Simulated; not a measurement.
A made-up structure of CH2OSSi, singlet:

O1  (1.188, -0.497, -1.702)
S2  (0.919, 0.428, -0.522)
C3  (-0.272, 0.407, 0.614)
Si4  (-1.461, 0.701, 1.970)
H5  (1.874, -0.572, -2.400)
H6  (-2.248, -0.468, 2.041)
(Å)

It is relaxed with PBE-D4/def2-SVP and then PBE0-D4/def2-TZVP. Atoms count as bonded within 1.22 times the sum of their covalent radii (H–H: 0.88 Å). The end point is not checked to be a true minimum.

**Question.** Does its bonding change? (Judge from chemistry; the calculation decides.)

**Answer.** Computed: No: no bond forms or breaks.

Where it ends: The first stage lowers the energy by 2.92 eV in 15 steps. It ends as CH₂OSSi ([OH][S][C][SiH]):
```xyz
6
angstrom
O 0.8242 -0.2578 -1.7473
S 1.1455 0.1189 -0.1495
C -0.1956 0.3282 0.5945
Si -1.6007 0.8656 1.4714
H 1.6693 -0.5061 -2.1465
H -1.8428 -0.5487 1.9774
```

Labels in which every atom is bracketed show which atoms are joined, not bond orders.

For scale, one of the runs: PBE0-D4/def2-TZVP relaxation, 148 basis functions, launched by `dft run in.yaml --threads 2 --pin off --events-out ev --progress --plain --max-ram 4352MiB`. Hardware: 2 CPU threads of an Arm Neoverse V2, shared host. Wall time about 39 s.
